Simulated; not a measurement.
Reactions of CH7ClOSi2, SMILES `CO[SiH2][SiH2]Cl`.

Computed with an electronic-structure code on PBE0-D4/def2-TZVP structures; ΔE is electronic, products minus reactants. CCSD(T)/CBS is the MP2 limit (def2-TZVPP, def2-QZVPP) plus CCSD(T) − MP2 in def2-TZVPP, frozen cores. This one scheme is used for every species. DFT in def2-TZVPP. For Ge outer-core shells are correlated without core-valence functions, which leaves a few kJ/mol of doubt a bond. Scalar relativity is left out up to krypton. Each species was taken in one conformer, which may not be the lowest.

```tsv
reaction	ωB97M-V (kcal/mol)	MP2/CBS(def2) (kcal/mol)
`CO[SiH2][SiH2]Cl` + `FB(F)N[SiH3]` → `[SiH3]N[SiH2][SiH2]Cl` + `COB(F)F`	2.6	2.8
`CO[SiH2][SiH2]Cl` + `[CH3][AlH][NH]C[SiH3]` → `[SiH3]CN[SiH2]Cl` + `CO[SiH2][AlH][CH3]`	8.6	8.9
`CO[SiH2][SiH2]Cl` + `BN[SiH3]` → `BN([SiH3])[SiH2]Cl` + `CO[SiH3]`	-15.0	-16.7
`CO[SiH2][SiH2]Cl` + GeH₄ → `Cl[SiH2][GeH3]` + `CO[SiH3]`	-4.9	-5.6
`CO[SiH2][SiH2]Cl` + `CB[SiH2]SC` → `CB[SiH2][SiH2]Cl` + `CO[SiH2]SC`	-7.5	-7.4
`CO[SiH2][SiH2]Cl` + `CC(C)B(O)O` → `COB(O)C(C)C` + `O[SiH2][SiH2]Cl`	0.7	0.6
`CO[SiH2][SiH2]Cl` + `NCF` → `FCN[SiH2]Cl` + `CO[SiH3]`	-15.2	-16.1
`CO[SiH2][SiH2]Cl` + PH₃ → `CO[SiH2]P` + `[SiH3]Cl`	-7.0	-8.1
`CO[SiH2][SiH2]Cl` + `C=C` → `C=C[SiH2][SiH2]Cl` + CH₃OH	19.5	19.3
`CO[SiH2][SiH2]Cl` + `O[SiH](O)O` → `CO[SiH2]O[SiH](O)O` + `[SiH3]Cl`	-34.2	-34.9
```

Task: Give the CCSD(T)/CBS values in the same order. (Estimate.)

Result: The calculation gave: 2.7, 8.6, -14.6, -4.9, -7.1, 0.7, -14.3, -6.7, 19.4, -33.6 kcal/mol.

Largest T1 diagnostic: 0.013, for PH₃.

Wall-clock times of runs on species here (4 to 18 atoms): PBE0-D4/def2-TZVPP single point (28 runs), 0.5 to 12 s each on 2 to 4 threads, plus one NVIDIA H100 GPU for 4 of the runs; PBE0-D4/def2-TZVP vibrational analysis (21 runs), 8.5 s to 4.3 min each on 2 to 4 threads, plus one NVIDIA H100 GPU for one of the runs. They ran on various AMD EPYC, Arm Neoverse and Intel Xeon processors (where recorded). Some hosts and some GPUs were shared, so the times are rough. The program was a development build.
